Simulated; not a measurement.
Species: the astatine ion At27+. Configuration: [Kr] 4d10 4f12.

All-electron calculation, Dirac Kohn-Sham, BLYP, spin-unpolarised, spherical densities, point nucleus; open shells are shared between the two j in proportion to 2j + 1. Program: a radial shooting solver on a logarithmic mesh with Libxc functionals.

Energy parts (Ry):
| part | energy |
|---|---|
| total | -45202.5077 |
| kinetic | 53477.5896 |
| electron-nucleus | -111673.2485 |
| Hartree | 13767.1609 |
| exchange-correlation | -774.0096 |

Orbitals (lengths in bohr, moments of r in powers of bohr):
orbital,occ.,eigenvalue (Ry),<r^2>,<r>,<r^4>,small-component weight
1s1/2,2,-7097.538,0.0003248,0.01528,2.948e-07,1.06e-01
2s1/2,2,-1332.725,0.004847,0.06353,0.00004154,2.47e-02
2p1/2,2,-1283.836,0.003392,0.05193,0.00002429,2.48e-02
2p3/2,4,-1092.483,0.004567,0.06123,0.00004093,2.15e-02
3s1/2,2,-367.6537,0.03129,0.1650,0.001483,8.38e-03
3p1/2,2,-345.5827,0.02833,0.1556,0.001275,8.33e-03
3p3/2,4,-302.2974,0.03454,0.1724,0.001866,7.39e-03
3d3/2,4,-266.5262,0.02617,0.1494,0.001205,7.28e-03
3d5/2,6,-257.4087,0.02784,0.1544,0.001348,7.03e-03
4s1/2,2,-127.5704,0.1446,0.3579,0.02980,3.02e-03
4p1/2,2,-117.8462,0.1450,0.3571,0.03063,2.93e-03
4p3/2,4,-106.5920,0.1719,0.3894,0.04271,2.59e-03
4d3/2,4,-90.84323,0.1718,0.3867,0.04489,2.40e-03
4d5/2,6,-88.68044,0.1802,0.3963,0.04917,2.32e-03
4f5/2,5.14286,-68.20797,0.1709,0.3837,0.04988,2.02e-03
4f7/2,6.85714,-67.65430,0.1746,0.3881,0.05190,1.98e-03

The highest occupied level is 4f7/2 at -920.48 eV. For comparison, the ionisation energy in NIST's Atomic Spectra Database is 920 eV (theoretical). In exact Kohn-Sham theory the highest level is minus the ionisation energy, but local and semilocal functionals leave it too shallow, through self-interaction and a potential that decays too fast; potentials with the right tail come closer. The density falls to 0.001 e/bohr^3 at r = 1.25 bohr.

Beside tabulated values, note that spin-unpolarised runs miss the spin-polarisation part of the exchange energy of open shells.

Timing: the calculation behind this needed 0.13 s of wall time on one thread (processor not recorded).
